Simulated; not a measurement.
Reactions of C₃H₅AlO, SMILES `C#C[O][AlH][CH3]`.

Program: an electronic-structure code. Geometries: PBE0-D4/def2-TZVP. ΔE: electronic, gas phase. CCSD(T)/CBS adds triple-zeta CCSD(T) − MP2 to the extrapolated MP2 energy (def2 sets, frozen cores). This one scheme is used for every species. DFT in def2-TZVPP. Elements past krypton have def2 core potentials. For Sn outer-core shells are correlated without core-valence functions, which leaves a few kJ/mol of doubt a bond. One conformer a species, not always the lowest.

```tsv
reaction	PBE-D4 (kJ/mol)	CCSD(T)/CBS(def2) (kJ/mol)
`C#C[O][AlH][CH3]` + `[CH3][SnH2][F]` → `C#[C][SnH]([CH3])[F]` + `[CH3][AlH][OH]`	-76	-109
`C#C[O][AlH][CH3]` + `NBO` → `[CH3][AlH][O]BN` + `C#CO`	21	18
`C#C[O][AlH][CH3]` + `C=CCl` → `C=[C](Cl)[AlH][CH3]` + `C#CO`	140	146
`C#C[O][AlH][CH3]` + H₂ → `[CH3][AlH2]` + `C#CO`	143	148
`C#C[O][AlH][CH3]` + `O[SiH2]F` → `C#CO[SiH2]F` + `[CH3][AlH][OH]`	29	26
`C#C[O][AlH][CH3]` + `COC` → `CO[CH2][AlH][CH3]` + `C#CO`	175	188
```

Largest T1 diagnostic: 0.013, for `C#[C][SnH]([CH3])[F]`.

Wall-clock times of runs on species here (2 to 14 atoms): PBE-D4/def2-TZVPP single point (15 runs), 0.1 to 14 s each; PBE0-D4/def2-TZVP vibrational analysis (13 runs), 0.15 s to 4.3 min each. They ran on 2 to 4 threads of various Arm Neoverse and Intel Xeon processors (where recorded). Some hosts were shared, and the program was a development build.
